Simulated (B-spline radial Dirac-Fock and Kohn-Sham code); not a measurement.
Ionisation of each subshell: Fm⁸⁺

System: the Fm⁸⁺ ion, configuration 1s2 2s2 2p6 3s2 3p6 3d10 4s2 4p6 4d10 4f14 5s2 5p6 5d10 5f6 6s2 6p6; nuclear rms radius 5.8852 fm (A = 257).

The run's input, task.json:

```json
{"items": [{
  "Z": 100,
  "q": 8,
  "cfg": [[1, 0, 2], [2, 0, 2], [2, 1, 6], [3, 0, 2], [3, 1, 6], [3, 2, 10], [4, 0, 2], [4, 1, 6], [4, 2, 10], [4, 3, 14], [5, 0, 2], [5, 1, 6], [5, 2, 10], [5, 3, 6], [6, 0, 2], [6, 1, 6]],
  "A": 257,
  "rrms": 5.8852,
  "do": ["binding"]
}]}
```

Command: `python xray_run.py task.json out`

These are calculated numbers from a radial atomic solver; the model is Dirac-Fock (average of configuration) total-energy differences with a finite nucleus, the Breit interaction including its frequency dependence, and self-energy and vacuum-polarisation corrections. No correlation. Energies are counted from the vacuum level.

All terms are in eV, carry their sign (relaxation lowers the binding energy) and add up to the binding energy; ⟨r⟩ is the mean radius of the orbital in the initial state.

| subshell | −ε (Koopmans) | relaxation | Gaunt | retardation | self-energy | vacuum polarisation | binding energy | ⟨r⟩ (bohr) |
| --- | --- | --- | --- | --- | --- | --- | --- | --- |
| K (1s) | 143167.1 | -110.17 | -715.15 | 69.77 | -483.77 | 137.63 | 142065.4 | 0.012 |
| L1 (2s) | 27942.4 | -64.49 | -91.24 | 7.36 | -84.04 | 23.44 | 27733.4 | 0.049 |
| L2 (2p1/2) | 27007.1 | -71.07 | -152.48 | 13.36 | -11.21 | 3.76 | 26789.4 | 0.040 |
| L3 (2p3/2) | 21155.8 | -63.01 | -91.80 | 22.98 | -7.83 | -0.66 | 21015.5 | 0.051 |
| M1 (3s) | 7433.3 | -35.63 | -18.79 | 1.58 | -19.73 | 5.56 | 7366.3 | 0.129 |
| M2 (3p1/2) | 7005.0 | -37.50 | -31.00 | 2.15 | -3.16 | 0.99 | 6936.4 | 0.121 |
| M3 (3p3/2) | 5615.3 | -33.09 | -18.11 | 4.78 | -2.14 | -0.21 | 5566.5 | 0.141 |
| M4 (3d3/2) | 4954.2 | -37.16 | -13.70 | 1.38 | 1.17 | -0.24 | 4905.6 | 0.121 |
| M5 (3d5/2) | 4689.1 | -35.78 | -9.68 | 1.51 | 0.52 | -0.22 | 4645.4 | 0.127 |
| N1 (4s) | 2132.9 | -15.86 | -4.53 | 0.38 | -5.41 | 1.54 | 2109.0 | 0.279 |
| N2 (4p1/2) | 1933.3 | -16.14 | -7.58 | 0.49 | -0.75 | 0.26 | 1909.5 | 0.276 |
| N3 (4p3/2) | 1551.4 | -13.89 | -3.96 | 1.19 | -0.49 | -0.08 | 1534.2 | 0.313 |
| N4 (4d3/2) | 1237.5 | -14.37 | -2.40 | 0.20 | 0.37 | -0.08 | 1221.3 | 0.307 |
| N5 (4d5/2) | 1169.4 | -13.74 | -1.40 | 0.24 | 0.21 | -0.07 | 1154.6 | 0.318 |
| N6 (4f5/2) | 755.7 | -14.96 | -0.07 | -0.12 | 0.35 | -0.06 | 740.9 | 0.301 |
| N7 (4f7/2) | 737.0 | -14.62 | 0.39 | -0.11 | 0.28 | -0.06 | 722.9 | 0.307 |
| O1 (5s) | 611.4 | -5.60 | -1.07 | 0.08 | -1.43 | 0.41 | 603.8 | 0.568 |
| O2 (5p1/2) | 526.2 | -5.38 | -1.76 | 0.09 | -0.15 | 0.06 | 519.0 | 0.585 |
| O3 (5p3/2) | 426.7 | -4.31 | -0.82 | 0.28 | -0.09 | -0.03 | 421.7 | 0.660 |
| O4 (5d3/2) | 297.8 | -3.78 | -0.33 | 0.02 | 0.12 | -0.03 | 293.8 | 0.716 |
| O5 (5d5/2) | 282.4 | -3.51 | -0.12 | 0.03 | 0.08 | -0.02 | 278.9 | 0.741 |
| O6,7 (5f) | 139.7 | -2.24 | 0.19 | -0.04 | 0.08 | -0.01 | 137.7 | 0.924 |
| P1 (6s) | 190.4 | -0.89 | -0.24 | 0.01 | -0.35 | 0.10 | 189.0 | 1.170 |
| P2 (6p1/2) | 158.4 | -0.82 | -0.38 | 0.01 | -0.03 | 0.01 | 157.2 | 1.247 |
| P3 (6p3/2) | 135.4 | -0.54 | -0.16 | 0.06 | -0.01 | -0.01 | 134.7 | 1.407 |

For the deepest level, K (1s), the Breit terms make up -0.454 % of the binding energy, QED -0.244 % and orbital relaxation -0.078 %.

Spin-orbit splittings: 2p 5774.0 eV, 3p 1369.9 eV, 3d 260.2 eV, 4p 375.4 eV, 4d 66.67 eV, 4f 17.94 eV, 5p 97.33 eV, 5d 14.99 eV.

Going to the tabulated ground configuration of the next ion removes an electron from O6,7 (5f), computed at 137.7 eV. NIST lists 136 ± 2.2 eV as the ionisation energy of this species (theoretical), -1.66 eV from the computed value, within the stated uncertainty.
